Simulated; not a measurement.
Method: scalar-relativistic Kohn-Sham, LDA (Slater exchange, Perdew-Wang correlation), spin-polarised, spherical densities, finite nucleus; open shells are filled with parallel spins first (spin-orbit coupling, left out, can overturn this in heavy ions); Fermi nuclear charge, rms radius of each element as measured or else 0.836 A^(1/3) + 0.57 fm; computed with a radial shooting solver on a logarithmic mesh with Libxc functionals. Response by self-consistent Sternheimer equations with the Hartree and adiabatic LDA kernel, the relativistic mass of each level held fixed and spin-orbit coupling left out. For heavy and open-shell atoms this level of theory can miss by tens of per cent. Rank La, Au+, Cu2+, Hf+, Cf3+, Sc2+, Zn+, Es2+ (NIST ground configurations) by static dipole polarisability, largest first.

Answer. La 184.7, Hf+ 48.97, Zn+ 16.03, Au+ 14.24, Es2+ 10.54, Cf3+ 7.644, Sc2+ 5.035, Cu2+ 3.250 bohr^3.

Timing: 8 timed runs behind this needed 0.63 to 2.4 s of wall time each (median 1.8 s), on one thread (processor not recorded).
